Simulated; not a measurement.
The numbers below are computed, except where a source is named.
Q: The table gives one normalised radial function P(r) = r R(r) of U80+ in [Ne] 3s2 (r in bohr). Level of theory: scalar-relativistic Kohn-Sham, r2SCAN, spin-polarised, spherical densities, finite nucleus; meta-GGA in the generalised Kohn-Sham scheme; Fermi nuclear charge, rms radius 5.8571 fm (a radial shooting solver on a logarithmic mesh with Libxc functionals).

r	P
0.001773	0.1001
0.002183	0.1392
0.002709	0.1957
0.003362	0.2742
0.00414	0.3779
0.005138	0.5240
0.006377	0.7208
0.007851	0.9699
0.009744	1.3018
0.01209	1.7157
0.01489	2.1897
0.01848	2.7414
0.02293	3.3086
0.02824	3.7973
0.03505	4.1431
0.04349	4.2120
0.05355	3.9400
0.06646	3.3060
0.08249	2.4270
0.1016	1.5418
0.126	0.7881
0.1564	0.3140
0.1926	0.0964
0.239	0.0194
0.2967	0.0024
0.3653	0.0002
0.4533	0.0000

Which n and l does it have? It may be an empty orbital.

A: n = 2, l = 1: the number of nodes gives n - l - 1 = 0, the rise at small r (about r^(l+1), flatter next to the nucleus through relativity) gives l, and the extent must fit the shell. The curve is that of 2p. 2p: eigenvalue -25672 eV, 0 radial nodes, <r> = 0.0525 bohr, 90 % of the charge inside 0.0857 bohr.

Run time: the calculation behind this needed 0.09 s on one thread (processor not recorded).
